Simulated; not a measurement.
Two isomers of C3H5Br: A = `C=CCBr`, B = `C/C=C/Br`.

Computed with an electronic-structure code on PBE0-D4/def2-TZVP structures; ΔE is electronic, products minus reactants. CCSD(T)/CBS is the MP2 limit (def2-TZVPP, def2-QZVPP) plus CCSD(T) − MP2 in def2-TZVPP, frozen cores. DFT in def2-TZVPP. B3LYP here is the variant with VWN-RPA as its local correlation; programs differ in this. For Br outer-core shells are correlated without core-valence functions, which leaves a few kJ/mol of doubt a bond. Scalar relativity is left out up to krypton. One conformer a species, not always the lowest.

A:

Z-matrix (Å, degrees):
```
C
C 1 1.478
Br 1 1.962 2 110.8
H 1 1.088 2 112.5 3 -118.5
H 1 1.089 2 112.7 3 116.5
C 2 1.326 1 123.4 3 115.9
H 2 1.086 1 116.3 3 -64.4
H 6 1.083 2 121.4 1 178.9
H 6 1.085 2 121.5 1 -1.1
```

B:

Z-matrix (Å, degrees):
```
C
C 1 1.490
H 1 1.094 2 110.8
H 1 1.094 2 110.7 3 -118.4
H 1 1.091 2 111.7 3 120.8
C 2 1.322 1 123.3 3 -120.8
H 2 1.086 1 117.5 3 59.2
Br 6 1.882 2 123.3 1 180.0
H 6 1.083 2 123.9 1 0.0
```

Task: Which isomer does CCSD(T)/CBS put lower? Give the gap. (An estimate is asked.)

Result: the program gave: B, by 0.7 kJ/mol. So small a gap doesn't settle the order.

Task: Give E(B) − E(A) in kJ/mol with ωB97M-V, B3LYP, CCSD(T)/def2-TZVPP, MP2/def2-TZVPP, PBE0-D4, PBE-D4, r2SCAN-D4. (Estimate.)

Result: Computed: ωB97M-V -2.9, B3LYP -2.7, CCSD(T)/def2-TZVPP -2.1, MP2/def2-TZVPP -3.8, PBE0-D4 -5.0, PBE-D4 -6.1, r2SCAN-D4 -5.2. None reverses the order clearly.

Largest T1 diagnostic: 0.009.

In def2-TZVPP, CCSD(T) changes the Hartree–Fock value by −5.2 kJ/mol (the triples alone add −0.5 kJ/mol) and MP2 changes it by −6.9 kJ/mol.

Wall times of runs on species here (9 atoms): PBE-D4/def2-TZVPP single point (2 runs), 1.4 to 2.2 s each on 2 to 4 threads; B97M-V/def2-TZVPP single point, 3.9 s on 4 threads; MP2/def2-QZVPP single point, 13 s on 4 threads; PBE0-D4/def2-TZVP vibrational analysis, 70 s on 4 threads. They ran on AMD EPYC 7R13 or Intel Xeon Platinum 8488C. The hosts were shared, so the times are rough. The program was a development build.
